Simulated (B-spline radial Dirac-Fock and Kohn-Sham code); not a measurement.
# Compton profile of Sg⁹⁴⁺

System: Sg⁹⁴⁺ in the configuration 1s2 2s2 2p6 3s2 (predicted ground configuration).

Calculated with a radial atomic solver, using the impulse approximation on configuration-average Dirac-Fock orbitals. pz is in atomic units of momentum; subshell profiles are per electron, for a selection of subshells; open shells are spread over both j values by their weights.

```tsv
pz	J total	J 1s1/2	J 2p1/2	J 2p3/2	J 3s1/2
0	0.2085	0.00580	0.00982	0.0126	0.0425
0.8	0.2080	0.00580	0.00982	0.0126	0.0422
1	0.2077	0.00580	0.00982	0.0126	0.0421
1.2	0.2073	0.00580	0.00982	0.0126	0.0419
1.4	0.2068	0.00580	0.00982	0.0126	0.0417
1.6	0.2063	0.00580	0.00982	0.0126	0.0415
1.8	0.2058	0.00580	0.00982	0.0126	0.0412
2	0.2051	0.00580	0.00982	0.0126	0.0409
2.5	0.2033	0.00580	0.00982	0.0126	0.0401
3	0.2011	0.00579	0.00982	0.0126	0.0391
4	0.1957	0.00579	0.00982	0.0126	0.0367
5	0.1893	0.00578	0.00981	0.0126	0.0338
7	0.1743	0.00575	0.00980	0.0126	0.0273
10	0.1507	0.00570	0.00976	0.0125	0.0175
15	0.1201	0.00558	0.00957	0.0120	0.00700
20	0.1018	0.00541	0.00916	0.0111	0.00395
30	0.07382	0.00497	0.00767	0.00816	0.00344
40	0.04792	0.00444	0.00576	0.00515	0.00177
60	0.02011	0.00334	0.00270	0.00165	0.000214
100	0.006196	0.00167	0.000557	0.000173	0.000111
```

J(0) = 0.2085. The 3s1/2 subshell gives the largest part, 41 %.

Mean momentum ⟨p⟩ by subshell (a.u.): 1s1/2 152, 2s1/2 54.4, 2p1/2 69.2, 2p3/2 49.8, 3s1/2 28.2.
